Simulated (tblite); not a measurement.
C₇H₉N₂ (doublet state).
Z-matrix (Å and degrees, GFN2-xTB geometry), rows numbered from 1:
```
C 
N   1  1.4420
C   2  1.3849  1  118.02
C   3  1.3777  2  122.68  1   -25.96
C   4  1.3557  3  125.40  2  -178.43
C   5  1.4055  4  118.70  3     1.41
N   6  1.3915  5  120.82  4  -177.70
C   6  1.3914  5  117.87  4     0.09
C   8  1.3813  6  121.45  5    -0.62
H   1  1.0985  2  113.21  3   -72.14
H   1  1.0906  2  107.76  3    47.49
H   1  1.0896  2  109.28  3   166.22
H   2  1.0109  1  114.68  3   139.26
H   5  1.0812  4  121.63  3   179.82
H   7  1.0087  6  114.86  5   -19.01
H   7  1.0092  6  114.84  5  -152.45
H   8  1.0812  6  119.07  5  -179.67
H   9  1.0820  3  118.90  2    -4.14
```

The geometry is computed with GFN2-xTB (gas phase). This method treats the open shell by occupation alone, without spin polarisation.

Take the most abundant isotopes and a rigid rotor. The values belong to one conformer with, in the numbering `[CH3:1][NH:2][c:3]1[c:4][cH:5][c:6]([NH2:7])[cH:8][cH:9]1`, C1–N2–C3–C4 -26°.

Task: What are A, B and C (MHz)?

Result: Ia = 102.31, Ib = 506.98, Ic = 602.05 u·Å²; 505379 MHz·u·Å²/I gives A = 4940, B = 996.9, C = 839.4 MHz.

Task: What kind of rotor is it?

Result: A near-prolate asymmetric top: κ = (2 × 996.9 − 4940 − 839.4)/(4940 − 839.4) = -0.92.

Task: What does the inertial defect say?

Result: Not planar: Δ = Ic − Ia − Ib = -7.23 u·Å². For a rigid frame Δ = −2 Σ m c², so Σ m c² = 3.62 u·Å² lies off the ab plane: 1.94 from hydrogen and 1.68 from heavier atoms. The atom farthest from that plane is 1.31 Å away.

Task: Give the other two planar moments, Paa and Pbb, and the rms extents of the mass along the axes.

Result: Paa = Σ m a² = (Ib + Ic − Ia)/2 = 503.36 and Pbb = Σ m b² = (Ia + Ic − Ib)/2 = 98.69 u·Å². With the mass M = 121.08 u, the rms extents √(P/M) along a, b and c are 2.04, 0.90, 0.17 Å.

Task: Where do the levels up to J = 5 lie, in MHz?

Result: Above 0(0,0):
J = 1: 1(0,1) 1836, 1(1,1) 5779, 1(1,0) 5937
J = 2: 2(0,2) 5504, 2(1,2) 9294, 2(1,1) 9767, 2(2,1) 21596, 2(2,0) 21600
J = 3: 3(0,3) 10995, 3(1,3) 14564, 3(1,2) 15509, 3(2,2) 27104, 3(2,1) 27127, 3(3,1) 47216, 3(3,0) 47216
J = 4: 4(0,4) 18294, 4(1,4) 21585, 4(1,3) 23159, 4(2,3) 34446, 4(2,2) 34515, 4(3,2) 54570, 4(3,1) 54570, 4(4,1) 82713, 4(4,0) 82713
J = 5: 5(0,5) 27384, 5(1,5) 30354, 5(1,4) 32713, 5(2,4) 43617, 5(2,3) 43777, 5(3,3) 63766, 5(3,2) 63768, 5(4,2) 91905, 5(4,1) 91905, 5(5,1) 128090, 5(5,0) 128090

For this open shell read J as N, the rotation without spin; fine and hyperfine splittings come on top. Its GFN2-xTB frequencies are all real (lowest 85 cm⁻¹). Zero-point vibration and centrifugal distortion are left out.

On one thread of an Intel Xeon Platinum 8488C (shared host), this took 0.63 s of wall time. These figures are those of the optimisation.
